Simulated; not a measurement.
Reactions of `[SiH3][AlH][CH2]CCl`.

Gas-phase electronic energies from the program, PBE0-D4/def2-TZVP geometries. CCSD(T)/CBS is the MP2 limit (def2-TZVPP, def2-QZVPP) plus CCSD(T) − MP2 in def2-TZVPP, frozen cores. This one scheme is used for every species. DFT in def2-TZVPP. Elements past krypton have def2 core potentials. For Te outer-core shells are correlated without core-valence functions, which leaves a few kJ/mol of doubt a bond. One conformer a species, not always the lowest.

```tsv
reaction	PBE-D4 (eV)	ωB97X-V (eV)	MP2/CBS(def2) (eV)	ωB97M-V (eV)
`[SiH3][AlH][CH2]CCl` + `[OH][AlH2]` → `[AlH2][O]CCCl` + `[AlH2][SiH3]`	0.89	0.78	0.98	0.85
`[SiH3][AlH][CH2]CCl` + H₂S → `[SiH3][AlH][SH]` + `CCCl`	-1.35	-1.37	-1.40	-1.35
`[SiH3][AlH][CH2]CCl` + CH₃OH → `COCCCl` + `[AlH2][SiH3]`	0.75	0.64	0.81	0.71
`[SiH3][AlH][CH2]CCl` + H₂ → `[AlH2][SiH3]` + `CCCl`	-0.19	-0.31	-0.18	-0.26
`[SiH3][AlH][CH2]CCl` + `[SiH3][TeH]` → `[SiH3][Te]CCl` + `[CH3][AlH][SiH3]`	0.06	0.12	-0.02	0.10
`[SiH3][AlH][CH2]CCl` + H–F → `F[CH2][AlH][SiH3]` + `CCl`	0.73	0.67	0.98	0.72
```

Question: Give the CCSD(T)/CBS values in the same order. (An estimate is asked.)

Answer: the program gave: 0.89, -1.38, 0.74, -0.25, 0.04, 0.85 eV.

Largest T1 diagnostic: 0.013, for `[SiH3][AlH][SH]`.

Wall times of runs on species here (2 to 13 atoms): PBE-D4/def2-TZVPP single point (16 runs), 0.1 to 3.6 s each; PBE0-D4/def2-TZVP vibrational analysis (14 runs), 0.15 s to 3.1 min each. They ran on 2 to 4 threads of Arm Neoverse V1 or Arm Neoverse V2 (where recorded). Some hosts were shared, and the program was a development build.
